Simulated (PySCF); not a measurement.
Isomers of C8H5F3. Level of theory: PBE0-D3(BJ)/def2-SVP geometry optimisation, gas phase (PySCF 2.14.0). One conformer each; no zero-point energy, no entropy. No frequencies were run at this level. Point groups hold within 0.08 Å.

Task: Rank from lowest to highest electronic energy at this level (kJ/mol).
A. `[CH2:1]=[C:2]1[CH:3]=[CH:4][C:5]([C:6]([F:7])=[C:8]([F:9])[F:10])=[CH:11]1` with C4–C5–C6–F7 180°
B. `[CH2:1]=[CH:2][CH2:3][C:4]#[C:5][C:6]#[C:7][C:8]([F:9])([F:10])[F:11]` with C1–C2–C3–C4 -124°
C. `[F:1][C:2]([F:3])=[C:4]([F:5])[c:6]1[cH:7][cH:8][cH:9][cH:10][cH:11]1` with C2–C4–C6–C7 -178°
D. `FC(F)(F)C1c2ccccc21`

Result: C (0.0), D (90.7), A (141.0), B (322.3).

As drawn, the lowest has an aromatic ring, which the highest lacks; the highest has a C≡C bond, which the lowest lacks.

```tsv
SMILES	E (Eh)	E rel (kJ/mol)	dipole (D)	point group	A, B, C (MHz)
FC(F)=C(F)c1ccccc1	-606.27121	0.0	1.60	near Cs	2456, 703.5, 546.9
FC(F)(F)C1c2ccccc21	-606.23668	90.7	2.61	Cs	2678, 716.3, 644.1
C=C1C=CC(C(F)=C(F)F)=C1	-606.21751	141.0	2.02	Cs	2711, 631.9, 512.5
C=CCC#CC#CC(F)(F)F	-606.14845	322.3	4.20	C1	3689, 281.6, 276.6
```

Cost: 4 timed runs behind this (PBE0-D3(BJ)/def2-SVP geometry optimisation; inputs of 16 atoms) took 1.8 to 7 min of wall time each, on 1 to 2 threads of various Arm Neoverse and Intel Xeon processors. The hosts were shared, so the times are rough.
